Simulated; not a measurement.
Computed with an electronic-structure code on PBE0-D4/def2-TZVP structures; ΔE is electronic, products minus reactants. CBS: MP2 limit from def2 TZ/QZ plus the TZ coupled-cluster correction, frozen cores. Double bonds are as drawn, so ΔE can hold a change between cis and trans. Functionals use def2-TZVPP. B3LYP here is the variant with VWN-RPA as its local correlation; programs differ in this. One conformer a species, not always the lowest.

`C[CH2][Al]([F])[Cl]` + `B/C=C/CO` → `C[CH2][Al]([OH])[Cl]` + `B/C=C/CF`  (redistribution)

`C[CH2][Al]([F])[Cl]`:

Z-matrix (Å, degrees):
```
C
C 1 1.528
H 1 1.092 2 111.7
H 1 1.093 2 111.5 3 120.2
H 1 1.092 2 111.8 3 -119.6
Al 2 1.938 1 115.9 3 60.2
H 2 1.097 1 110.7 3 -177.7
H 2 1.097 1 110.8 3 -62.2
Cl 6 2.090 2 122.8 1 2.0
F 6 1.646 2 120.9 1 -178.1
```

`B/C=C/CO`:

Z-matrix (Å, degrees):
```
C
O 1 1.412
C 1 1.491 2 112.3
H 1 1.098 2 111.9 3 -124.7
H 1 1.096 2 105.6 3 118.8
H 2 0.961 1 108.2 3 60.9
C 3 1.343 1 125.7 2 -134.7
H 3 1.090 1 114.9 2 45.2
B 7 1.530 3 120.9 1 -178.3
H 7 1.090 3 117.3 1 0.5
H 9 1.199 7 118.8 3 -3.7
H 9 1.197 7 121.9 3 176.3
```

`C[CH2][Al]([OH])[Cl]`:

Cartesian coordinates in Å:
```
C 1.669 -0.056 0.246
C 0.249 -0.551 0.516
Al -1.170 0.353 -0.451
O -2.780 -0.105 -0.226
Cl -0.758 1.918 -1.800
H 1.785 1.000 0.501
H 1.939 -0.156 -0.808
H 2.408 -0.616 0.827
H 0.010 -0.476 1.584
H 0.163 -1.621 0.289
H -3.514 0.309 -0.678
```

`B/C=C/CF`:

Cartesian coordinates in Å:
```
B 1.346 1.417 0.870
C 0.817 0.221 0.076
C -0.500 -0.025 0.032
C -1.160 -1.137 -0.691
F -0.265 -1.944 -1.349
H 0.564 2.120 1.446
H 2.514 1.669 0.932
H 1.470 -0.457 -0.468
H -1.188 0.631 0.564
H -1.871 -0.738 -1.426
H -1.729 -1.758 0.015
```

```json
{"level": "PBE-D4", "ΔE (kJ/mol)": "38.1", "difference from CCSD(T)/CBS": "-5.2"}
{"level": "r2SCAN-D4", "ΔE (kJ/mol)": "36.3", "difference from CCSD(T)/CBS": "-7.0"}
{"level": "PBE0-D4", "ΔE (kJ/mol)": "38.6", "difference from CCSD(T)/CBS": "-4.7"}
{"level": "B3LYP-D4", "ΔE (kJ/mol)": "37.6", "difference from CCSD(T)/CBS": "-5.7"}
{"level": "ωB97X-V", "ΔE (kJ/mol)": "37.8", "difference from CCSD(T)/CBS": "-5.5"}
{"level": "ωB97M-V", "ΔE (kJ/mol)": "37.6", "difference from CCSD(T)/CBS": "-5.7"}
{"level": "B2PLYP", "ΔE (kJ/mol)": "39.6", "difference from CCSD(T)/CBS": "-3.7"}
{"level": "PBE", "ΔE (kJ/mol)": "38.3", "difference from CCSD(T)/CBS": "-5.0"}
{"level": "r2SCAN", "ΔE (kJ/mol)": "36.4", "difference from CCSD(T)/CBS": "-6.9"}
{"level": "PBE0", "ΔE (kJ/mol)": "38.8", "difference from CCSD(T)/CBS": "-4.5"}
{"level": "B3LYP", "ΔE (kJ/mol)": "37.9", "difference from CCSD(T)/CBS": "-5.4"}
{"level": "HF/def2-TZVPP", "ΔE (kJ/mol)": "38.3", "difference from CCSD(T)/CBS": "-5.0"}
{"level": "MP2/def2-TZVPP", "ΔE (kJ/mol)": "43.2", "difference from CCSD(T)/CBS": "-0.1"}
{"level": "SCS-MP2/def2-TZVPP", "ΔE (kJ/mol)": "42.2", "difference from CCSD(T)/CBS": "-1.1"}
{"level": "CCSD/def2-TZVPP", "ΔE (kJ/mol)": "41.1", "difference from CCSD(T)/CBS": "-2.2"}
{"level": "CCSD(T)/def2-TZVPP", "ΔE (kJ/mol)": "41.2", "difference from CCSD(T)/CBS": "-2.1"}
{"level": "HF/def2-QZVPP", "ΔE (kJ/mol)": "40.0", "difference from CCSD(T)/CBS": "-3.3"}
{"level": "MP2/def2-QZVPP", "ΔE (kJ/mol)": "45.0", "difference from CCSD(T)/CBS": "1.7"}
{"level": "SCS-MP2/def2-QZVPP", "ΔE (kJ/mol)": "44.0", "difference from CCSD(T)/CBS": "0.7"}
{"level": "HF/CBS(def2)", "ΔE (kJ/mol)": "40.2", "difference from CCSD(T)/CBS": "-3.1"}
{"level": "MP2/CBS(def2)", "ΔE (kJ/mol)": "45.3", "difference from CCSD(T)/CBS": "2.0"}
{"level": "CCSD/CBS(def2)", "ΔE (kJ/mol)": "43.2", "difference from CCSD(T)/CBS": "-0.1"}
{"level": "CCSD(T)/CBS", "ΔE (kJ/mol)": "43.3", "difference from CCSD(T)/CBS": "0"}
```

Largest T1 diagnostic among the species: 0.011.

CCSD(T)/CBS has its own doubt, a few kJ/mol and more with outer-core shells, so smaller differences from it don't rank the levels.

Wall-clock times of runs on species here (10 to 12 atoms): PBE-D4/def2-TZVPP single point (4 runs), 1 to 2.4 s each; B3LYP-D4/def2-TZVPP single point (4 runs), 1.8 to 4.8 s each; wB97X-V/def2-TZVPP single point (4 runs), 2.8 to 7.5 s each; wB97M-V/def2-TZVPP single point (4 runs), 3.9 to 11 s each; PBE0-D4/def2-TZVP relaxation (4 runs), 8 to 62 s each; CCSD(T)/def2-TZVPP single point (4 runs), 37 s to 2.5 min each. They ran on 4 threads of various AMD EPYC and Arm Neoverse processors (where recorded). Some hosts were shared, so the times are rough. The program was a development build.
